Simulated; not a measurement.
Kinetic energies: the exact non-interacting value of the Kohn-Sham orbitals and orbital-free approximations, in hartree. Species: Am [Rn] 5f7 7s2; Yb [Xe] 4f14 6s2; Mn+ [Ar] 3d5 4s1. Calculated with a radial shooting solver on a logarithmic mesh with Libxc functionals: non-relativistic Kohn-Sham, exchange-only PBE, spin-polarised, spherical densities, point nucleus. Every spin shell is full or empty, so the densities are truly spherical. Functionals are evaluated on that one density, not self-consistently.

| functional | Am | Yb | Mn+ |
|---|---|---|---|
| exact | 27694.4 | 13391.2 | 1149.48 |
| Thomas-Fermi | 26489 | 12736 | 1073.4 |
| von Weizsacker | 9252.3 | 4965.9 | 606.31 |
| TF + vW | 35741 | 17702 | 1679.7 |
| TF + vW/5 | 28339 | 13729 | 1194.6 |
| LC94 | 27706 | 13384 | 1149.4 |
| APBEK | 27711 | 13388 | 1150.5 |
| revAPBEK | 27746 | 13408 | 1153.7 |
| Thakkar | 27470 | 13283 | 1145.1 |
| LKT | 31829 | 15627 | 1442.2 |
| PG1 | 30912 | 15134 | 1382.9 |
| DePristo-Kress | 27642 | 13357 | 1148.6 |
| Ernzerhof | 27570 | 13318 | 1146.0 |

Run times: 3 timed runs behind this took 0.23 to 0.5 s of wall time each, on one thread (processor not recorded).
